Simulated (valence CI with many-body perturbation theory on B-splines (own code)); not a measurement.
**Ac⁸⁴⁺ in brief**

Level of theory: valence CI with perturbative core correlation (CI+MBPT): three valence electrons over a frozen Dirac-Fock core [He], radial functions for each j: 11 s, 11 p, 9 d, 7 f, 5 g, 2 h, 1 i, with the one-electron correlation potential Σ1 (screened to all orders), the two-electron term Σ2, the three-electron term Σ3, Breit, model QED; selected single and double excitations, second order for the rest (own B-spline code, finite nucleus).

The last digits are not significant, and no measured levels were compared; by estimate large intervals hold to a few tenths of a per cent, small ones and those within an open d or f shell to about a per cent.

Levels are named by their leading jj configuration (3d3/2^4 stands for four electrons in 3d with j = 3/2), which in mixed levels can hold well under half, so a name can repeat and another be missing.

Rates and lifetimes use the calculated energies. Strong lines usually hold to 10 to 20 %, long lifetimes can be off by a factor of two.

Task: What is the ground level?

Result: (2s^2 2p1/2) J=1/2, composition 100 % 2s2 2p 2P°, g = 0.588.

Task: How well does LS coupling describe the low levels?

Result: Among the lowest 20 levels the leading LS term, summed over configurations, holds 76 % on average. For single configurations the figures are 75 % in LS and 100 % in jj coupling. Terms mix most in the J = 1/2 level at 381 eV, where the leading one holds 47 %.

Task: Name the longest-lived excited levels whose lifetime is computed, and their main decay.

Result: (2s 2p1/2 2p3/2) J=5/2 at 3791 eV lives 60.2 ps, mostly by E1 to (2s^2 2p3/2) J=3/2; (2s 2p1/2^2) J=1/2 at 381 eV lives 23.0 ps, mostly by E1 to (2s^2 2p1/2) J=1/2; (2s^2 2p3/2) J=3/2 at 3477 eV lives 1.90 ps, mostly by E1 to (2s 2p1/2^2) J=1/2.

Task: What are the static dipole polarisabilities of the lowest levels?

Result: (2s^2 2p1/2) J=1/2 5.74e-05 bohr³, of which the core gives 8.67e-08.

Task: What is the ionisation energy?

Result: 29152 eV; NIST lists 29160 ± 200 eV (theoretical).

Cost: the calculation behind this needed 1.9 min of wall time on one thread of Intel Xeon Platinum 8581C (Emerald Rapids). The host was shared, so the time is rough.
